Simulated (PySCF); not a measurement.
Compound: Au(NCMe)(CN), C3H3AuN2 (singlet state).
Bonds: Au1–N2, Au1–C8, N2–C3, C3–C4, C8–N9. Hydrogens: H5, H6, H7 on C4.

The calculation used PBE0-D3(BJ)/def2-SVP geometry optimisation, gas phase, def2 core potentials past Kr (PySCF 2.14.0).

Task: What internal coordinates does the optimisation give?

Result: 
```tsv
bond	length (bohr)
Au1–N2	3.827
Au1–C8	3.684
N2–C3	2.177
C3–C4	2.732
C4–H5, C4–H6, C4–H7	2.078
C8–N9	2.199
```

Bonds in one row agree within 0.02 bohr and their mean is given. A selection of angles:
```tsv
angle	degrees
N2–Au1–C8	179.8
Au1–N2–C3	179.3
N2–C3–C4	179.8
C3–C4–H5	109.7
H5–C4–H6	109.1
Au1–C8–N9	179.8
```

Au1 (gold bonded to C and N) is linear (angle 179.8°). The 6 heavy atoms lie on one line within 0.05 Å.

Stationary, but not proved a minimum.

Time: 36 s of wall time; peak memory 0.47 GiB. Hardware: one thread of an Arm Neoverse V2, shared host. That covers the optimisation of the geometry.
